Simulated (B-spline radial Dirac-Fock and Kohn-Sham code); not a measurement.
# How the levels of francium move as electrons are removed

Calculated with a radial atomic solver, using ΔSCF Dirac-Fock with Breit, self-energy and vacuum polarisation, finite nucleus, configuration average. Each ion is free and in its tabulated ground configuration. The model has no electron correlation.

Reference: Fr¹¹⁺, [Xe] 4f14 5d8, with L2 (2p1/2) 18085.7 eV, N3 (4p3/2) 1021.6 eV, N7 (4f7/2) 431.5 eV, O1 (5s) 409.3 eV, O3 (5p3/2) 314.5 eV, Kα1 (K-L3) 86100.6 eV, Kβ1 (K-M3) 97464.5 eV, Lℓ (L3-M1) 10372.8 eV. Shifts from it, in eV (a dash: the subshell is empty, belongs to an open shell averaged over j, or its hole state is left out as unreliable):

```
  ion           configuration  L2 (2p1/2)  N3 (4p3/2)  N7 (4f7/2)  O1 (5s)  O3 (5p3/2)    Kα1     Kβ1     Lℓ
Fr¹²⁺           [Xe] 4f14 5d7       +28.6       +27.1       +27.0    +24.5       +23.1  -0.04   +0.61  +0.62
Fr¹³⁺           [Xe] 4f14 5d6       +58.1       +54.9       +54.7    +49.4       +46.7  -0.07   +1.31  +1.30
Fr¹⁴⁺           [Xe] 4f14 5d5       +88.5       +83.3       +83.0    +74.9       +70.8  -0.10   +2.09  +2.06
Fr¹⁵⁺           [Xe] 4f14 5d4           ?           ?           ?        ?           ?      ?       ?      ?
Fr¹⁶⁺           [Xe] 4f14 5d3      +151.7      +142.2      +141.7   +127.2      +120.2  -0.10   +3.92  +3.79
Fr¹⁷⁺           [Xe] 4f14 5d2      +184.5      +172.6      +172.0   +154.1      +145.5  -0.09   +4.97  +4.76
Fr¹⁸⁺           [Xe] 4f14 5d1      +218.2      +203.6      +202.9   +181.3      +171.2  -0.06   +6.11  +5.81
Fr¹⁹⁺               [Xe] 4f14      +252.6      +235.2      +234.4   +209.0      +197.4  -0.01   +7.35  +6.94
Fr²⁰⁺  [Kr] 4d10 4f14 5s2 5p5      +290.9           –      +269.0   +236.7           –  +1.75  +10.77  +8.47
```

Q: Give the missing shifts for Fr¹⁵⁺.

A: L2 (2p1/2) +119.7, N3 (4p3/2) +112.4, N7 (4f7/2) +112.0, O1 (5s) +100.8, O3 (5p3/2) +95.2, Kα1 -0.10, Kβ1 +2.96, Lℓ +2.89 (eV).

Over this range L2 (2p1/2) moves by +290.9 eV and Kα1 by +1.8 eV: a line is a difference of two levels that shift in the same direction.
